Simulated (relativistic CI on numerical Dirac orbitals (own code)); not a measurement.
# Es59+: computed level list

Calculated at this level of theory: Dirac-Coulomb-Breit CI, orbitals from a KLI potential per configuration, model QED, unscaled Slater integrals (own radial code, finite nucleus).

Configurations in the expansion (outside the closed core [Ar] 3d10): 4s2.4p6.4d4, 4s2.4p6.4d3.4f, 4s2.4p5.4d5, 4s.4p6.4d5, 4s.4p6.4d4.4f, 4s2.4p6.4d3.5s, 4s2.4p6.4d3.5d, 4s2.4p6.4d3.5g, 4p6.4d6, 4p5.4d7, 4s2.4p6.4d2.5s2, 4s2.4p6.4d.4f.5s2, 4s.4p6.4d2.4f.5s2, 4s2.4p6.4d.5s2.5d. Double excitations out of closed p, d and f shells are left out; levels of such configurations are missing from the list, as are those of other unlisted configurations, and high levels can miss mixing partners.

The lowest level is 4s2.4p6.4d4 3P_0, with 62 % of that term; Hund's rules for 4s2.4p6.4d4 give 5D with J = 0, of which the calculation keeps J, while another term leads.

| No. | Configuration | Term | J | E (Ry) | % | Next component (%) | Landé g |
| --- | --- | --- | --- | --- | --- | --- | --- |
| 1 | 4s2.4p6.4d4 | 3P | 0 | 0.0000 | 62 | 23 5D |  |
| 2 | 4s2.4p6.4d4 | 5D | 1 | 5.8059 | 53 | 47 3P | 1.492 |
| 3 | 4s2.4p6.4d4 | 3F | 4 | 6.3828 | 27 | 27 1G | 1.050 |
| 4 | 4s2.4p6.4d4 | 5D | 2 | 6.5506 | 24 | 21 1D | 1.170 |
| 5 | 4s2.4p6.4d4 | 3F | 3 | 6.6802 | 32 | 20 3G | 1.090 |
| 6 | 4s2.4p6.4d4 | 5D | 2 | 11.9881 | 61 | 15 3P | 1.342 |
| 7 | 4s2.4p6.4d4 | 5D | 0 | 12.0096 | 68 | 25 1S |  |
| 8 | 4s2.4p6.4d4 | 3H | 4 | 12.1782 | 41 | 31 5D | 1.131 |
| 9 | 4s2.4p6.4d4 | 5D | 3 | 12.2459 | 47 | 27 3G | 1.193 |
| 10 | 4s2.4p6.4d4 | 3H | 5 | 12.4313 | 65 | 35 3G | 1.082 |
| 11 | 4s2.4p6.4d4 | 1I | 6 | 12.5925 | 57 | 43 3H | 1.063 |
| 12 | 4s2.4p6.4d4 | 3D | 1 | 12.6633 | 47 | 37 3P | 1.024 |
| 13 | 4s2.4p6.4d4 | 3F | 3 | 12.7660 | 45 | 24 3G | 1.040 |
| 14 | 4s2.4p6.4d4 | 3G | 4 | 12.8456 | 50 | 42 1G | 1.031 |
| 15 | 4s2.4p6.4d4 | 3F | 2 | 12.9126 | 34 | 29 3P | 1.063 |
| 16 | 4s2.4p6.4d4 | 3F | 2 | 13.4861 | 55 | 27 3P | 0.957 |
| 17 | 4s2.4p6.4d4 | 3F | 4 | 13.7181 | 64 | 31 1G | 1.168 |
| 18 | 4s2.4p6.4d4 | 1D | 2 | 14.3254 | 53 | 23 3P | 1.079 |
| 19 | 4s2.4p6.4d4 | 1S | 0 | 15.1353 | 59 | 41 3P |  |
| 20 | 4s2.4p6.4d4 | 5D | 4 | 18.3829 | 44 | 23 3H | 1.181 |
| 21 | 4s2.4p6.4d4 | 3F | 3 | 18.4237 | 38 | 38 5D | 1.234 |
| 22 | 4s2.4p6.4d4 | 3D | 1 | 18.6516 | 42 | 30 3P | 1.072 |
| 23 | 4s2.4p6.4d4 | 3G | 5 | 18.7581 | 65 | 35 3H | 1.133 |
| 24 | 4s2.4p6.4d4 | 3H | 6 | 18.7973 | 57 | 43 1I | 1.085 |
| 25 | 4s2.4p6.4d4 | 3F | 2 | 19.1026 | 45 | 35 3P | 1.050 |
| 26 | 4s2.4p6.4d4 | 3D | 3 | 19.1931 | 37 | 28 1F | 1.083 |
| 27 | 4s2.4p6.4d4 | 1S | 0 | 19.4957 | 64 | 31 3P |  |
| 28 | 4s2.4p6.4d4 | 3P | 1 | 19.8525 | 85 | 12 3D | 1.376 |
| 29 | 4s2.4p6.4d4 | 3F | 3 | 19.8736 | 62 | 34 1F | 1.055 |
| 30 | 4s2.4p6.4d4 | 1G | 4 | 19.9026 | 60 | 25 3F | 1.051 |
| 31 | 4s2.4p6.4d4 | 1D | 2 | 20.0305 | 51 | 27 3P | 1.115 |
| 32 | 4s2.4p6.4d4 | 3F | 4 | 25.0673 | 45 | 20 1G | 1.173 |
| 33 | 4s2.4p5.4d5 | 3F° | 4 | 25.0747 | 30 | 26 5D° | 1.291 |
| 34 | 4s2.4p5.4d5 | 3P° | 2 | 25.3691 | 23 | 18 3D° | 1.235 |
| 35 | 4s2.4p6.4d4 | 1D | 2 | 25.4775 | 28 | 27 3P | 1.149 |
| 36 | 4s2.4p5.4d5 | 3D° | 3 | 25.9342 | 29 | 17 5P° | 1.271 |
| 37 | 4s2.4p5.4d5 | 3D° | 1 | 26.3757 | 26 | 14 3P° | 0.918 |
| 38 | 4s2.4p6.4d4 | 3P | 0 | 26.5541 | 59 | 37 1S |  |
| 39 | 4s2.4p6.4d3.4f | 3H° | 4 | 28.0880 | 41 | 29 5I° | 0.807 |
| 40 | 4s2.4p6.4d3.4f | 3F° | 2 | 28.3530 | 37 | 17 3D° | 0.849 |
| 41 | 4s2.4p6.4d3.4f | 3G° | 3 | 28.8850 | 39 | 22 5H° | 0.807 |
| 42 | 4s2.4p6.4d3.4f | 3P° | 2 | 30.2140 | 16 | 15 3D° | 1.343 |
| 43 | 4s2.4p6.4d3.4f | 3H° | 5 | 30.5325 | 21 | 16 3G° | 1.047 |
| 44 | 4s2.4p5.4d5 | 7P° | 4 | 30.5547 | 26 | 18 5D° | 1.289 |
| 45 | 4s2.4p6.4d3.4f | 3F° | 3 | 30.6869 | 14 | 13 3D° | 1.196 |
| 46 | 4s2.4p5.4d5 | 3F° | 4 | 30.9000 | 17 | 11 4s2.4p6.4d3.4f 3G° | 1.183 |
| 47 | 4s2.4p5.4d5 | 3F° | 3 | 31.0211 | 20 | 19 5P° | 1.313 |
| 48 | 4s2.4p5.4d5 | 5F° | 5 | 31.0681 | 31 | 27 5G° | 1.250 |
| 49 | 4s2.4p5.4d5 | 3H° | 6 | 31.1484 | 39 | 30 5G° | 1.176 |
| 50 | 4s2.4p5.4d5 | 3F° | 2 | 31.2215 | 21 | 18 3P° | 1.146 |
| 51 | 4s2.4p5.4d5 | 5P° | 1 | 31.2513 | 29 | 29 3P° | 1.477 |
| 52 | 4s2.4p5.4d5 | 3F° | 4 | 31.4315 | 29 | 19 1G° | 1.124 |
| 53 | 4s2.4p5.4d5 | 3I° | 7 | 31.4435 | 47 | 30 5H° | 1.148 |
| 54 | 4s2.4p5.4d5 | 3F° | 3 | 31.6047 | 21 | 13 5P° | 1.184 |
| 55 | 4s2.4p6.4d3.4f | 3D° | 1 | 31.9724 | 29 | 11 5F° | 0.970 |
| 56 | 4s2.4p5.4d5 | 3H° | 6 | 31.9808 | 45 | 21 1I° | 1.136 |
| 57 | 4s2.4p5.4d5 | 3G° | 4 | 31.9835 | 24 | 22 3F° | 1.181 |
| 58 | 4s2.4p5.4d5 | 3D° | 2 | 31.9942 | 11 | 11 3P° | 1.299 |
| 59 | 4s2.4p5.4d5 | 3G° | 5 | 32.0056 | 30 | 25 3H° | 1.130 |
| 60 | 4s2.4p5.4d5 | 3D° | 3 | 32.0401 | 22 | 20 3F° | 1.220 |
| 61 | 4s2.4p5.4d5 | 3F° | 4 | 32.0645 | 31 | 13 3G° | 1.122 |
| 62 | 4s2.4p5.4d5 | 3P° | 0 | 32.1241 | 37 | 36 5D° |  |
| 63 | 4s2.4p5.4d5 | 3G° | 5 | 32.2130 | 32 | 20 3H° | 1.087 |
| 64 | 4s2.4p5.4d5 | 3D° | 2 | 32.2197 | 27 | 15 3F° | 1.117 |
| 65 | 4s2.4p5.4d5 | 3D° | 1 | 32.2446 | 31 | 17 3P° | 0.878 |
| 66 | 4s2.4p5.4d5 | 3F° | 2 | 32.4466 | 25 | 16 3P° | 1.123 |
| 67 | 4s2.4p5.4d5 | 3D° | 1 | 32.5550 | 25 | 16 5F° | 1.090 |
| 68 | 4s2.4p5.4d5 | 3G° | 3 | 32.7126 | 17 | 14 1F° | 1.055 |
| 69 | 4s2.4p5.4d5 | 3D° | 2 | 32.8282 | 31 | 14 1D° | 1.098 |
| 70 | 4s2.4p5.4d5 | 3F° | 4 | 32.8795 | 16 | 15 3G° | 1.034 |

Energies count from the lowest computed level; ° marks odd parity.

The mean weight of the leading LS term, summed over parents, in these 70 levels is 39 %, and that of the leading jj configuration (from the same eigenvectors) 91 %, so jj coupling describes them better and the LS labels are nominal.

At this charge energies of transitions that change n are usually good to better than 1 %, and those within a shell (Δn = 0) to a few per cent.

LS names give the leading component of a level, which can be under half, so a name can repeat, a term be missing and a line seem to break the LS rules.

Cost: the run behind this needed 1.5 s on one thread of Intel Xeon Platinum 8375C (Ice Lake). The host was shared with other jobs, which can slow a run.
